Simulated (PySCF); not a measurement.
Match each property card to its molecule.

Structures:
1. `C(B)(=C)C`
2. `C=C/C=C/C(=C)C#CC`
3. `c1ccc(cc1)/C=N/C`
4. `C1CCCC1`
5. `CC(C)O[C@H]1CC(=O)CO1`

Card P (geometry PBE0-D3(BJ)/def2-SVP):
- Rotational constants A, B, C: 5.071, 0.908, 0.774 GHz
- Static isotropic polarisability (CAM-B3LYP/def2-SVPD): 106.7 au
- Lowest triplet excitation (Tamm–Dancoff) (TDA CAM-B3LYP/def2-SVPD): 3.43 eV
- Point group: Cs
- Vertical ionisation energy (ΔSCF CAM-B3LYP/def2-SVPD): 8.75 eV
- Isotropic shieldings of nuclei other than C and H, by class (GIAO HF/pcSseg-1): -107 (1 N) ppm
- Dipole moment (CAM-B3LYP/def2-SVPD): 1.22 D

Card Q (geometry PBE0-D3(BJ)/def2-SVP):
* Rotational constants A, B, C: 2.707, 0.800, 0.736 GHz
* Static isotropic polarisability (CAM-B3LYP/def2-SVPD): 91.9 au
* Dipole moment (CAM-B3LYP/def2-SVPD): 3.08 D
* Strongest line among the 10 lowest singlet transitions (TDDFT CAM-B3LYP/def2-SVPD): S3 at 7.23 eV (172 nm, f = 0.024)
* HOMO energy (CAM-B3LYP/def2-SVPD): -8.80 eV
* Point group: C1
* Lowest triplet excitation (Tamm–Dancoff) (TDA CAM-B3LYP/def2-SVPD): 3.81 eV

Card R (geometry PBE0-D3(BJ)/def2-SVP):
- Rotational constants A, B, C: 9.908, 8.307, 4.649 GHz
- Dipole moment (PBE0-D3(BJ)/def2-SVP): 1.18 D

Card S (geometry PBE0-D3(BJ)/def2-SVP):
- Rotational constants A, B, C: 6.532, 6.520, 3.776 GHz
- Static isotropic polarisability (CAM-B3LYP/def2-SVPD): 58.2 au
- Vertical ionisation energy (ΔSCF CAM-B3LYP/def2-SVPD): 11.09 eV
- Strongest line among the 10 lowest singlet transitions (TDDFT CAM-B3LYP/def2-SVPD): S10 at 9.63 eV (129 nm, f = 0.185)
- Lowest triplet excitation (Tamm–Dancoff) (TDA CAM-B3LYP/def2-SVPD): 8.16 eV

Card T (geometry PBE0-D3(BJ)/def2-SVP):
- Rotational constants A, B, C: 2.037, 0.874, 0.614 GHz
- Static isotropic polarisability (B3LYP/def2-SVPD): 130.3 au
- Vertical ionisation energy (ΔSCF B3LYP/def2-SVPD): 7.73 eV
- Lowest singlet excitation (TDDFT B3LYP/def2-SVPD): 4.45 eV (279 nm, f = 0.628)
- 13C chemical shifts (computed TMS as zero) by class (GIAO PBE0/pcSseg-1): 145.1 (1 C), 141.1 (1 C), 140.8 (1 C), 137.7 (1 C), 132.7 (1 C), 127.0 (1 C), 97.0 (1 C), 81.8 (1 C), 5.4 (1 C) ppm
- Dipole moment (B3LYP/def2-SVPD): 0.79 D
- HOMO energy (B3LYP/def2-SVPD): -6.00 eV

Species are written as SMILES; each is one conformer at its optimised geometry, gas phase, non-relativistic unless stated. Electronic properties by PySCF. NMR classes are plain means over equivalent atoms (diastereotopic ones count apart unless rotation or inversion swaps them), as if these changed places fast.

Q: Which card belongs to which structure?

A: P = 3, Q = 5, R = 1, S = 4, T = 2. What ties each card to its structure:
- 1 (card R), C3H7B, monoisotopic mass 54.1 u, 4 heavy atoms: an asymmetric top with C = 4.649 GHz, the highest such constant on the cards; dipole 1.18 D.
- 2 (card T), C9H10, monoisotopic mass 118.1 u, 9 heavy atoms: 9 C in 9 classes; the least shielded carbon (145.1 ppm) is an alkene CH carbon; an asymmetric top with C = 0.614 GHz, the lowest such constant on the cards; polarisability 130.3 au for 64 electrons; dipole 0.79 D.
- 3 (card P), C8H9N, monoisotopic mass 119.1 u, 9 heavy atoms: point group Cs; an asymmetric top with C = 0.774 GHz; polarisability 106.7 au for 64 electrons; dipole 1.22 D.
- 4 (card S), C5H10, monoisotopic mass 70.1 u, 5 heavy atoms: an asymmetric top with C = 3.776 GHz; polarisability 58.2 au for 40 electrons.
- 5 (card Q), C7H12O3, monoisotopic mass 144.1 u, 10 heavy atoms: point group C1; an asymmetric top with C = 0.736 GHz; polarisability 91.9 au for 78 electrons; dipole 3.08 D.

Wall time of the runs: HF/pcSseg-1 NMR shielding (18 atoms), 15 s; PBE0/pcSseg-1 NMR shielding (19 atoms), 60 s; PBE0-D3(BJ)/def2-SVP geometry optimisation (5 runs, 11 to 22 atoms), 8.1 s to 2 min each; TDDFT CAM-B3LYP/def2-SVPD (3 runs, 15 to 22 atoms), 82 s to 7.7 min each; TDDFT B3LYP/def2-SVPD (19 atoms), 7.5 min. They ran on one thread of various AMD EPYC, Arm Neoverse and Intel Xeon processors (where recorded). This isn't a like-for-like benchmark. Some hosts were shared with other jobs.
